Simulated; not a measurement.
Reactions of CH₆BClFNSi (`CNB(F)[SiH2]Cl`).

Calculated with an electronic-structure code (gas phase, PBE0-D4/def2-TZVP geometries, no zero-point term in ΔE). CCSD(T)/CBS adds triple-zeta CCSD(T) − MP2 to the extrapolated MP2 energy (def2 sets, frozen cores). This one scheme is used for every species. Functionals use def2-TZVPP. For Ge outer-core shells are correlated without core-valence functions, which leaves a few kJ/mol of doubt a bond. Scalar relativity is left out up to krypton. One conformer a species, not always the lowest.

```
                                                                     reaction  CCSD(T)/CBS(def2) (kJ/mol)
    `CNB(F)[SiH2]Cl` + `BN[SiH2][SiH3]` → `BN([SiH2][SiH3])[SiH2]Cl` + `CNBF`                         -70
`CNB(F)[SiH2]Cl` + `[SiH3][NH][GeH3]` → `CNB(F)[SiH3]` + `Cl[SiH2][NH][GeH3]`                         -12
            `CNB(F)[SiH2]Cl` + `B[SiH](O)F` → `B[SiH](F)OC` + `NB(F)[SiH2]Cl`                          25
                                `CNB(F)[SiH2]Cl` + H₂ → `FB[SiH2]Cl` + CH₃NH₂                         143
  `CNB(F)[SiH2]Cl` + `[SiH3][S][GeH3]` → `Cl[SiH2][S][GeH3]` + `CNB(F)[SiH3]`                           8
                         `CNB(F)[SiH2]Cl` + CH₃OH → `OCB(F)[SiH2]Cl` + CH₃NH₂                           ?
                                  `CNB(F)[SiH2]Cl` + H₂ → `CNBF` + `[SiH3]Cl`                         -30
                              `CNB(F)[SiH2]Cl` + H₂S → `CNB(F)S` + `[SiH3]Cl`                           ?
                        `CNB(F)[SiH2]Cl` + `BNCC` → `BN(CC)[SiH2]Cl` + `CNBF`                         -62
             `CNB(F)[SiH2]Cl` + `[NH2][AlH2]` → `[AlH2][NH][SiH2]Cl` + `CNBF`                           ?
```

(1) Fill in the missing values. (An estimate is asked.)

Largest T1 diagnostic: 0.013, for `BN[SiH2][SiH3]`.

Answers

(1) Computed: `CNB(F)[SiH2]Cl` + CH₃OH → `OCB(F)[SiH2]Cl` + CH₃NH₂: +153.2 kJ/mol; `CNB(F)[SiH2]Cl` + H₂S → `CNB(F)S` + `[SiH3]Cl`: -63.8 kJ/mol; `CNB(F)[SiH2]Cl` + `[NH2][AlH2]` → `[AlH2][NH][SiH2]Cl` + `CNBF`: -83.5 kJ/mol.

Wall times of runs on species here (2 to 15 atoms): PBE0-D4/def2-TZVPP single point (24 runs), 0.05 to 6.5 s each on 2 to 4 threads, plus one NVIDIA H100 GPU for 3 of the runs; PBE0-D4/def2-TZVP vibrational analysis (18 runs), 0.15 s to 3.3 min each on 2 to 4 threads. They ran on various AMD EPYC, Arm Neoverse and Intel Xeon processors (where recorded). Some hosts and some GPUs were shared with other jobs. The program was a development build.
